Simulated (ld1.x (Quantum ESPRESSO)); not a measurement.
**Logarithmic derivatives: gallium, TM**

* Element: Ga
* Generator: ld1.x (Quantum ESPRESSO) 7.5
* Type: norm-conserving Troullier–Martins (Kleinman–Bylander form)
* Functional: PBE
* Relativity: scalar-relativistic
* Frozen core: [Ne] 3s2
* Valence charge: 19
* Reference configuration: 3p6 3d10 4s2 4p1
* Partial waves: 4s (bound): rc 1.40 bohr; 3p (bound): rc 0.80 bohr; 3d (bound): rc 0.80 bohr
* Local potential: the d channel
* Core correction: Bessel-smoothed model core, default radius (core density twice the valence density)

Occupied shells without a wave of their own: 4p. They enter only through the test configuration that unscreens the potential, and ld1.x also counts them in the model core charge.

The phase is arctan(r·u′/u) with u = r·R(r), unwrapped; energies in Ry, scanned from -9 to 5 Ry. A pole is an energy at which the radial function vanishes at the test radius. The pseudo phase is shifted by a multiple of π to meet the all-electron one at the reference energy, and phase errors are pseudo minus all-electron; the curves can meet again beyond the range given. Levels narrower than the energy grid can be missing from the lists of poles.

For each channel, where are the poles, and over which energies does the pseudopotential scatter like the atom?

| channel | radius (bohr) | reference energy (Ry) | poles, all-electron | poles, pseudo | unbroken range about the reference energy with phases within 0.05 rad | phase error 1 Ry above the reference energy (rad) |
| --- | --- | --- | --- | --- | --- | --- |
| s | 1.54 | -0.66 | none | 1.49 | below 0.2 | -0.085 |
| p | 1.54 | -7.27 | -7.02 | -7.02 | the whole range | +0.000 |
| d | 1.54 | -1.41 | -0.82 | -0.82 | below 4.6 | +0.001 |

Note: ghost state, extra bound levels that the all-electron valence spectrum of the same l lacks: s at -586.9 eV. A true bound ghost makes a file unfit for plane-wave use. ld1.x takes every shell without a wave as core, so the model core holds the 4p electrons as well and exchange and correlation see them twice. This cancels in the reference configuration, but the file is broken for other ones, and its errors say nothing about a proper core correction.

Phases in the d channel:

```csv
E (Ry),all-electron,pseudo
-9.00,1.355,1.355
-8.76,1.352,1.352
-8.52,1.349,1.349
-8.28,1.346,1.346
-8.04,1.342,1.342
-7.80,1.339,1.339
-7.56,1.335,1.335
-7.32,1.331,1.331
-7.08,1.326,1.326
-6.84,1.321,1.322
-6.60,1.317,1.317
-6.36,1.311,1.311
-6.12,1.306,1.306
-5.88,1.299,1.300
-5.64,1.293,1.293
-5.40,1.285,1.286
-5.16,1.277,1.278
-4.92,1.268,1.269
-4.68,1.258,1.259
-4.44,1.247,1.247
-4.20,1.234,1.234
-3.96,1.219,1.220
-3.72,1.202,1.202
-3.48,1.180,1.180
-3.24,1.153,1.153
-3.00,1.117,1.118
-2.76,1.069,1.069
-2.52,0.997,0.997
-2.28,0.877,0.878
-2.04,0.647,0.648
-1.80,0.126,0.127
-1.56,-0.709,-0.709
-1.32,-1.217,-1.217
-1.08,-1.443,-1.443
-0.84,-1.563,-1.562
-0.60,-1.637,-1.636
-0.36,-1.690,-1.689
-0.12,-1.730,-1.729
0.12,-1.763,-1.762
0.36,-1.792,-1.791
0.60,-1.819,-1.817
0.84,-1.844,-1.842
1.08,-1.869,-1.866
1.32,-1.893,-1.891
1.56,-1.919,-1.916
1.80,-1.946,-1.943
2.04,-1.976,-1.971
2.28,-2.008,-2.002
2.52,-2.043,-2.037
2.76,-2.083,-2.075
3.00,-2.129,-2.119
3.24,-2.183,-2.170
3.48,-2.246,-2.230
3.72,-2.321,-2.300
3.96,-2.411,-2.385
4.20,-2.521,-2.487
4.44,-2.653,-2.610
4.68,-2.811,-2.757
4.92,-2.994,-2.929
```

Timing: the calculation behind this took 2.8 s (wall time) on one thread (processor not recorded).
